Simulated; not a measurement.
Species: Lr IV. Configuration: [Xe] 4f14 5d10 5f14 6s1.5 6p6 6f0.5 (fractional occupations, a model configuration). Method: scalar-relativistic Kohn-Sham, PBE, spin-unpolarised, spherical densities, finite nucleus; Fermi nuclear charge, rms radius 5.95 fm (estimated from 0.836 A^(1/3) + 0.57 fm); computed with a radial shooting solver on a logarithmic mesh with Libxc functionals.

Local quantities along the radius. ELF = 1/(1 + alpha^2) is the electron localisation function; alpha = (tau - tau_W)/tau_unif compares the Pauli kinetic energy density with that of the uniform gas; 4 pi r^2 rho is in e/bohr; -r V(r) is the screened charge that the Kohn-Sham potential presents (atomic units); s = |grad rho|/(2 (3 pi^2)^(1/3) rho^(4/3)) is the reduced gradient. tau is taken from the large components.

r (bohr),ELF,alpha,4 pi r^2 rho,-r V(r),s
0.000942,1.000,0.01852,38.38,102.3,0.9788
0.001308,0.999,0.02330,55.02,102.0,0.8547
0.001815,0.999,0.03099,76.39,101.6,0.7688
0.00252,0.998,0.04434,101.6,101.0,0.7170
0.003498,0.995,0.06975,127.4,100.3,0.6973
0.004856,0.985,0.1239,147.8,99.27,0.7083
0.006741,0.940,0.2532,155.4,97.92,0.7440
0.009358,0.750,0.5774,147.4,96.16,0.7704
0.01299,0.417,1.183,134.7,93.86,0.6747
0.01803,0.358,1.340,141.8,90.91,0.4070
0.02503,0.608,0.8022,179.6,87.23,0.2833
0.03475,0.750,0.5777,209.6,82.62,0.3730
0.04824,0.552,0.9001,187.0,76.98,0.4772
0.06697,0.356,1.344,167.3,70.27,0.2915
0.09297,0.644,0.7440,202.3,62.63,0.2241
0.1291,0.597,0.8222,178.6,54.09,0.4154
0.1792,0.339,1.397,134.9,44.98,0.2422
0.2487,0.690,0.6707,155.9,35.94,0.2392
0.3452,0.511,0.9781,96.27,27.49,0.5268
0.4793,0.371,1.302,57.01,20.08,0.2587
0.6653,0.642,0.7472,53.59,13.80,0.3389
0.9236,0.468,1.066,31.17,9.009,0.4888
1.282,0.490,1.021,15.93,6.121,0.5911
1.78,0.433,1.145,5.745,4.617,1.062
2.471,0.074,3.531,0.9964,3.882,2.340
3.43,0.002,24.01,0.1686,3.585,2.061
4.761,0.004,16.47,0.1236,3.555,1.432
6.609,0.002,23.95,0.04902,3.389,3.612
9.175,0.000,86.61,0.005133,3.263,11.93

On this mesh the ELF has minima near r = 0.015, 0.067, 0.18, 0.41, 1.1 bohr, which separate the shells, and maxima near 0.035 (0.75), 0.11 (0.70), 0.29 (0.69), 0.67 (0.64), 1.5 (0.50).

Run time: the run behind this took 0.25 s of wall time on one thread of Arm Neoverse N1. The host was shared with other jobs.
